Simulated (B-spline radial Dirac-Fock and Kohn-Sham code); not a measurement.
Auger decay of the 1s hole in Bk²⁺

System: the Bk²⁺ ion, [Rn] 5f9, inside a Watson sphere of charge -2 and radius 2.7 Å (a model of the Madelung potential; inside it an electron's potential energy is raised by 10.7 eV).

Model: a relativistic independent-particle model: LDA orbitals of the hole state, radiative multipoles to third order, Auger rates from the Coulomb interaction with a continuum orbital, Dirac-Fock energies. Program: an atomic code on a B-spline grid. Kinetic energies are configuration averages from the vacuum level; the two-hole energies are estimated from single-hole states. The rates lack the Breit term, which in heavy atoms raises K-L1L1 and K-L1L2.

```
transition  kinetic energy (eV)  width (meV)  share (%)
    K-L1L1              80665.7          241       10.6
    K-L1L2              81563.8          399       17.6
    K-L2L2              82347.2         22.6        1.0
    K-L1L3              86548.6          184        8.1
    K-L2L3              87374.4          394       17.4
    K-L3L3              92349.3          116        5.1
    K-L1M1              99592.4         99.8        4.4
    K-L1M2              99977.7         94.4        4.2
    K-L2M1             100474.1         66.3        2.9
    K-L1M3             101163.0         46.5        2.1
    K-L2M3             102050.4         84.3        3.7
    K-L1N1             104463.9         27.0        1.2
    K-L1N2             104646.5         25.6        1.1
    K-L1N3             104968.5         12.7        0.6
    K-L2N1             105356.4         16.9        0.7
    K-L3M1             105417.9         29.1        1.3
    K-L3M2             105809.3         70.7        3.1
    K-L2N3             105862.3         22.1        1.0
    K-L3M3             106998.4         49.9        2.2
    K-L3M4             107604.9         12.7        0.6
    K-L3N2             110478.4         18.0        0.8
    K-L3N3             110801.1         13.1        0.6
    K-M1M2             118753.0         15.9        0.7
    K-M2M3             120316.3         15.4        0.7
```

The listed channels hold 92 % of the non-radiative rate. Summed by principal shells, of 2.26 eV in all: KLL 59.9 %, KLM 26.1 %, KLN 7.0 %, KMM 2.7 %, KLO 1.8 %, KMN 1.4 %.

Values without a named source are computed, but for edge energies of neutral atoms, which are taken from tables.
